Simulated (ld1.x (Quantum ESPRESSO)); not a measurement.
Pseudopotential generation for O: ultrasoft, PBE, scalar-relativistic.

The input file (ld1.x (Quantum ESPRESSO) 7.5):

```
&input
   title='O', zed=8., rel=1, dft='PBE', iswitch=3,
   config='[He] 2s2 2p4 3d-2',
   nld=3, rlderiv=2.50, eminld=-4.0, emaxld=5.0, deld=0.02
 /
 &inputp
   pseudotype=3, tm=.true., lloc=-1, rcloc=1.75,
   nlcc=.true., rcore=0.80,
   file_pseudopw='O.UPF', file_wfcaegen='ae.wfc', file_wfcncgen='nc.wfc', file_beta='beta', file_chi='chi', file_wfcusgen='us.wfc'
 /
6
2S  1  0   2.00   0.00  0.80  0.90  0.0
2S  1  0   0.00  -1.25  0.80  0.90  0.0
2P  2  1   4.00   0.00  1.70  2.20  0.0
2P  2  1   0.00  -0.15  1.70  2.20  0.0
3D  3  2  -2.00   0.25  1.75  2.30  0.0
3D  3  2  -2.00   2.15  1.75  2.30  0.0
 &test
   configts(1)='2s2 2p4'
 /
```

Command:

```bash
ld1.x < O.in > O.out
```

Resulting log (shortened: banner, matrices, multipoles, cross overlaps and the repeated all-electron block are left out):

```
Program LD1 v.7.5
     --------------------------- All-electron run ----------------------------

     O
     scalar relativistic calculation

     atomic number is  8.00
     dft =PBE   lsd =0 sic =0 latt =0  beta=0.20 tr2=1.0E-14
     Exchange-correlation= PBE
                           (   1   4   3   4   0   0   0)
     mesh =1095 r(mesh) =  99.04343 a.u. xmin = -7.00 dx = 0.01250
     1 Ry =  13.60569312 eV, c = 137.03599908

     n l     nl                  e(Ry)          e(Ha)          e(eV)
     1 0     1S 1( 2.00)       -37.8295       -18.9148      -514.6969
     2 0     2S 1( 2.00)        -1.7611        -0.8806       -23.9616
     2 1     2P 1( 4.00)        -0.6637        -0.3319        -9.0308

     final scf error:  9.7E-15 reached in  23 iterations

     Etot =    -150.004152 Ry,     -75.002076 Ha,   -2040.910458 eV

     Ekin =     149.791567 Ry,      74.895784 Ha,    2038.018097 eV
     Encl =    -356.113718 Ry,    -178.056859 Ha,   -4845.173959 eV
     Eh   =      72.868749 Ry,      36.434374 Ha,     991.429835 eV
     Exc  =     -16.550750 Ry,      -8.275375 Ha,    -225.184431 eV

     normalization and overlap integrals

     s(1S/1S) =  1.000000  <r> =   0.1995  <r2> =    0.0538  r(max) =   0.1298
     s(2S/2S) =  1.000000  <r> =   1.1394  <r2> =    1.5805  r(max) =   0.8677
     s(2P/2P) =  1.000000  <r> =   1.2657  <r2> =    2.1375  r(max) =   0.8151

     ------------------------ End of All-electron run ------------------------

     --------------------- Generating US pseudopotential ---------------------

      Generating local potential from pseudized AE potential:
      Matching radius rcloc =   1.7500

      Local pseudo, rcloc= 1.769 Estimated cut-off energy=     7.92 Ry

      Computing core charge for nlcc:

       r > 0.80 : true rho core
       r < 0.80 : rho core = a sin(br)/r    a=   0.07  b=   3.54

      Integrated core pseudo-charge :   0.02

      Wfc   2S  rcut= 0.795  Using Troullier-Martins method
      Wfc-us  2S rcutus= 0.901  Estimated cut-off energy=    55.14 Ry

      Wfc   2S  rcut= 0.795  Using Troullier-Martins method
      Wfc-us  2S rcutus= 0.901  Estimated cut-off energy=    56.06 Ry

      Wfc   2P  rcut= 1.683  Using Troullier-Martins method
      Wfc-us  2P rcutus= 2.216  Estimated cut-off energy=    16.59 Ry

      Wfc   2P  rcut= 1.683  Using Troullier-Martins method
      Wfc-us  2P rcutus= 2.216  Estimated cut-off energy=    28.41 Ry

      Wfc   3D  rcut= 1.769  Using Troullier-Martins method
      Wfc-us  3D rcutus= 2.272  Estimated cut-off energy=    19.74 Ry

      Wfc   3D  rcut= 1.769  Using Troullier-Martins method
      Wfc-us  3D rcutus= 2.272  Estimated cut-off energy=    22.27 Ry

     ------------------- End of pseudopotential generation -------------------

     Computing logarithmic derivative in   2.49510
     Computing logarithmic derivative in   2.49510
     Computing the partial wave expansion
     R is outside the sphere for l=    0 j= 0.00
     R is outside the sphere for l=    0 j= 0.00
     R is outside the sphere for l=    1 j= 0.00
     R is outside the sphere for l=    1 j= 0.00
     R is outside the sphere for l=    2 j= 0.00
     R is outside the sphere for l=    2 j= 0.00

     ---------------------- Testing the pseudopotential ----------------------

     O
     scalar relativistic calculation

     atomic number is  8.00   valence charge is  6.00
     dft =PBE   lsd =0 sic =0 latt =0  beta=0.20 tr2=1.0E-14
     mesh =1095 r(mesh) =  99.04343 xmin = -7.00 dx = 0.01250

     n l     nl             e AE (Ry)        e PS (Ry)    De AE-PS (Ry)
     1 0     2S   1( 2.00)       -1.76114       -1.76114       -0.00000
     2 1     2P   1( 4.00)       -0.66375       -0.66375        0.00000

     eps = 7.4E-16  iter =  4

     Etot =    -150.004152 Ry,     -75.002076 Ha,   -2040.910458 eV
     Etotps =   -31.200456 Ry,     -15.600228 Ha,    -424.503831 eV

     Ekin =       7.815331 Ry,       3.907666 Ha,     106.332998 eV
     Encl =     -61.241856 Ry,     -30.620928 Ha,    -833.237901 eV
     Ehrt =      26.890972 Ry,      13.445486 Ha,     365.870311 eV
     Ecxc =      -6.483289 Ry,      -3.241644 Ha,     -88.209637 eV
     (Ecc =      -0.008479 Ry,      -0.004240 Ha,      -0.115367 eV)
     Epseu=       1.818386 Ry,       0.909193 Ha,      24.740398 eV

     ---------------------- End of pseudopotential test ----------------------
```

Generation and configuration tests took about 0.85 s on one core of a shared server CPU.
